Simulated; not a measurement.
Program: an electronic-structure code.

Input:

```yaml
crystal:
  periodic: [false, false, false]
  atoms:
    - { symbol: Al, position_ang: [0.012986, -0.0746, 0.153031] }
    - { symbol: H, position_ang: [0.17093, 1.063408, 1.215638] }
    - { symbol: O, position_ang: [1.384429, -0.734059, -0.592578] }
    - { symbol: Si, position_ang: [2.632873, -1.45964, -1.395468] }
    - { symbol: H, position_ang: [2.13135, -2.577539, -2.249607] }
    - { symbol: H, position_ang: [3.324912, -0.468149, -2.270654] }
    - { symbol: H, position_ang: [3.618016, -2.011201, -0.419315] }
    - { symbol: O, position_ang: [-1.529373, -0.648561, -0.2508] }
    - { symbol: Si, position_ang: [-2.967457, -1.288047, -0.751299] }
    - { symbol: H, position_ang: [-3.260192, -2.544037, -0.000127] }
    - { symbol: H, position_ang: [-4.074256, -0.316118, -0.510951] }
    - { symbol: H, position_ang: [-2.921119, -1.603258, -2.20987] }
basis:
  gaussian: { orbitals: def2-SVP }
hamiltonian:
  xc: b3lyp
md:
  timestep: 10.0
  n_steps: 25
  ensemble: nve
  temperature: 200.0
  initial_velocities: maxwell_boltzmann
  seed: 472792
  masses: [{ species: H, mass: 2.014 }]
```

Launched with:

```bash
$ dft run input.yaml --threads 2 --pin off --max-ram 3072MiB --backend cpu --events-out ev --progress --plain --runs-dir out
```

Problem. Is this a sound run?

Solution. The time step is many times too long. The program accepted the input, but its numbers aren't properties of this system. The calculation hadn't finished when its time ran out.

```
md step     0: t =     0.00 fs  T =   200.0 K  F+E_penalty+E_count = -26556.62825136 eV  E_kin = 0.258520 eV  conserved = -26556.36973137 eV  (24 SCF iters)
md step     1: t =    10.00 fs  T =   323.6 K  F+E_penalty+E_count = -26555.99121307 eV  E_kin = 0.418233 eV  conserved = -26555.57297986 eV  (27 SCF iters)
md step     2: t =    20.00 fs  T = 295707.3 K  F+E_penalty+E_count = -26530.62994248 eV  E_kin = 382.231313 eV  conserved = -26148.39862943 eV  (28 SCF iters)
md step     3: t =    30.00 fs  T = 1354038.4 K  F+E_penalty+E_count = -26509.77804783 eV  E_kin = 1750.230027 eV  conserved = -24759.54802079 eV  (390 SCF iters)
md step     4: t =    40.00 fs  T = 313315084.3 K  F+E_penalty+E_count = -25707.45571257 eV  E_kin = 404991.074579 eV  conserved = 379283.66389297 eV  (2594 SCF iters)
Error: SIGTERM received: run cancelled behind 452 evaluations of the mean field
```

Cost: the B3LYP/def2-SVP dynamics run behind this (12 atoms in its input) was stopped at its time limit after 90 s of wall time on 2 threads of Arm Neoverse V2, with a peak memory of 0.3 GiB. The host was shared, so the time is rough. The program was a development build.
